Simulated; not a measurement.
Reactions of `[CH3][Zn][CH2]F`.

Isolated molecules relaxed with PBE0-D4/def2-TZVP; ΔE leaves out vibrations. CCSD(T)/CBS is the MP2 limit (def2-TZVPP, def2-QZVPP) plus CCSD(T) − MP2 in def2-TZVPP, frozen cores. This one scheme is used for every species, atoms too. Functionals use def2-TZVPP. B3LYP here is the variant with VWN-RPA as its local correlation; programs differ in this. No spin–orbit coupling; open shells (•) take unrestricted orbitals. Spin–orbit coupling would lower the free atoms: a little for C, F. Bonds to Zn are less sure, by a few kJ/mol each and by 10 to 20 or more in all where they break to atoms, as the def2 sets lack core-valence functions. Scalar relativity is left out up to krypton. One conformer a species, not always the lowest.

```
                                                                  reaction  B3LYP-D4 (kcal/mol)  HF/CBS(def2) (kcal/mol)
`[CH3][Zn][CH2]F` + `O[SiH](O)[SiH3]` → `C[SiH2][SiH](O)O` + `F[CH2][ZnH]`                 -1.6                     -2.8
                          `[CH3][Zn][CH2]F` → 2 C• + F• + 5 H• + Zn (atom)                704.1                    515.9
               `[CH3][Zn][CH2]F` + `BCB(O)F` → `F[CH2][Zn][F]` + `BCB(C)O`                  9.7                      9.2
                           `[CH3][Zn][CH2]F` + H–F → `[CH3][Zn][F]` + `CF`                -30.6                    -37.6
 `[CH3][Zn][CH2]F` + `[SiH3]N[SiH3]` → `[CH3][Zn][N]([SiH3])[SiH3]` + `CF`                -20.0                    -22.6
     `[CH3][Zn][CH2]F` + `C[Si](C)(C)O` → `[CH3][Zn][O][Si](C)(C)C` + `CF`                -25.9                    -30.8
                 `[CH3][Zn][CH2]F` + `CBCCO` → `[CH3][Zn][CH2]O` + `CBCCF`                  0.2                      1.0
                     `[CH3][Zn][CH2]F` + `CNC` → `[CH3][Zn][N](C)C` + `CF`                -10.6                    -10.7
                        `[CH3][Zn][CH2]F` + CH₃OH → `C[O][Zn][CH3]` + `CF`                -18.4                    -22.1
 `[CH3][Zn][CH2]F` + `C[Si](C)(C)OBF` → `[CH3][Zn][O][Si](C)(C)C` + `FBCF`                 13.2                     10.1
```

Q: Give the CCSD(T)/CBS values in the same order. (Best estimate.)

A: the program gave: -0.5, 707.1, 9.2, -30.1, -22.0, -27.1, 0.4, -11.3, -18.8, 11.5 kcal/mol.

Largest T1 diagnostic: 0.017, for Zn (atom).

Wall times of runs on species here (2 to 19 atoms): PBE0-D4/def2-TZVPP single point (23 runs), 0.15 to 9 s each on 2 to 4 threads, plus one NVIDIA H100 GPU for 4 of the runs; CCSD(T)/def2-TZVPP single point (14 runs), 0.25 s to 3 min each on 2 to 4 threads, plus one NVIDIA H100 GPU for 5 of the runs; CCSD(T)/def2-QZVPP single point (5 runs), 0.75 to 87 s each on 2 threads, plus one NVIDIA H100 GPU for 2 of the runs; PBE0-D4/def2-TZVP vibrational analysis (17 runs), 1.2 s to 3.1 min each on 2 to 4 threads, plus one NVIDIA H100 GPU for 5 of the runs. They ran on various AMD EPYC, Arm Neoverse and Intel Xeon processors (where recorded). Some hosts and some GPUs were shared, and the program was a development build.
